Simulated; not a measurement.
The numbers below are computed, except where a source is named.
At II, 84 electrons, occupied as [Hg] 6p4 (the NIST ground configuration).

Level of theory: scalar-relativistic Kohn-Sham, RPBE, spin-polarised, spherical densities, finite nucleus; open shells are filled with parallel spins first (spin-orbit coupling, left out, can overturn this in heavy ions); Fermi nuclear charge, rms radius 5.5391 fm (a radial shooting solver on a logarithmic mesh with Libxc functionals).

Energy parts (eV):
total: -622057.50
kinetic: 710168.16
electron-nucleus: -1557509.11
Hartree: 236478.23
exchange-correlation: -11194.78

Orbitals (lengths in bohr, moments of r in powers of bohr; r(90%) holds 90 % of the orbital's charge):
\begin{tabular}{lrrrrr}
orbital & occ. & eigenvalue (eV) & <r^4> & r(90%) & <r> \\ \hline
1s up & 1 & -95869.07 & 2.954e-07 & 0.0281 & 0.01529 \\
1s down & 1 & -95869.03 & 2.954e-07 & 0.0281 & 0.01529 \\
2s up & 1 & -17389.36 & 0.00004197 & 0.100 & 0.06431 \\
2s down & 1 & -17389.35 & 0.00004197 & 0.100 & 0.06431 \\
2p up & 3 & -14796.47 & 0.00003570 & 0.0961 & 0.05883 \\
2p down & 3 & -14796.44 & 0.00003570 & 0.0961 & 0.05883 \\
3s up & 1 & -4249.781 & 0.001495 & 0.243 & 0.1659 \\
3s down & 1 & -4249.758 & 0.001495 & 0.243 & 0.1659 \\
3p up & 3 & -3513.741 & 0.001698 & 0.252 & 0.1685 \\
3p down & 3 & -3513.715 & 0.001698 & 0.252 & 0.1685 \\
3d up & 5 & -2795.969 & 0.001304 & 0.237 & 0.1528 \\
3d down & 5 & -2795.945 & 0.001304 & 0.237 & 0.1528 \\
4s up & 1 & -1007.803 & 0.03183 & 0.520 & 0.3633 \\
4s down & 1 & -1007.765 & 0.03183 & 0.520 & 0.3633 \\
4p up & 3 & -766.6452 & 0.04307 & 0.562 & 0.3884 \\
4p down & 3 & -766.6045 & 0.04307 & 0.562 & 0.3884 \\
4d up & 5 & -497.6743 & 0.05653 & 0.603 & 0.4064 \\
4d down & 5 & -497.6280 & 0.05652 & 0.603 & 0.4063 \\
4f up & 7 & -203.4308 & 0.08087 & 0.657 & 0.4177 \\
4f down & 7 & -203.3784 & 0.08084 & 0.657 & 0.4177 \\
5s up & 1 & -195.2716 & 0.6900 & 1.12 & 0.7889 \\
5s down & 1 & -195.1634 & 0.6897 & 1.12 & 0.7890 \\
5p up & 3 & -125.7835 & 1.189 & 1.28 & 0.8951 \\
5p down & 3 & -125.6880 & 1.184 & 1.28 & 0.8948 \\
5d up & 5 & -48.6077 & 3.399 & 1.67 & 1.123 \\
5d down & 5 & -48.3782 & 3.293 & 1.66 & 1.117 \\
6s up & 1 & -28.3018 & 25.76 & 2.77 & 1.928 \\
6s down & 1 & -27.0255 & 25.36 & 2.76 & 1.914 \\
6p up & 3 & -15.0262 & 73.17 & 3.60 & 2.464 \\
6p down & 1 & -13.5557 & 80.04 & 3.69 & 2.495 \\
\end{tabular}

The highest occupied level is 6p down at -13.556 eV. Spin moment in Bohr magnetons: 2. The spin density at the nucleus is -16.16 e/bohr^3 (1s -1.06, 2s 0.34, 3s 0.36, 4s 0.20, 5s 1.36, 6s -17.36). The electron density at the nucleus is 3.81e+06 e/bohr^3 (large components only). The density falls to 0.001 e/bohr^3 at r = 4.32 bohr. For comparison, the ionisation energy in NIST's Atomic Spectra Database is 17.88 eV (semi-empirical). In exact Kohn-Sham theory the highest level is minus the ionisation energy, but local and semilocal functionals leave it too shallow, through self-interaction and a potential that decays too fast; potentials with the right tail come closer. Summed over all electrons, <r^2> = 63.88 bohr^2, which gives a Langevin (diamagnetic) susceptibility term of -50.6 x 10^-6 cm^3/mol.

Time and hardware: the calculation behind this took 0.32 s on one thread (processor not recorded).
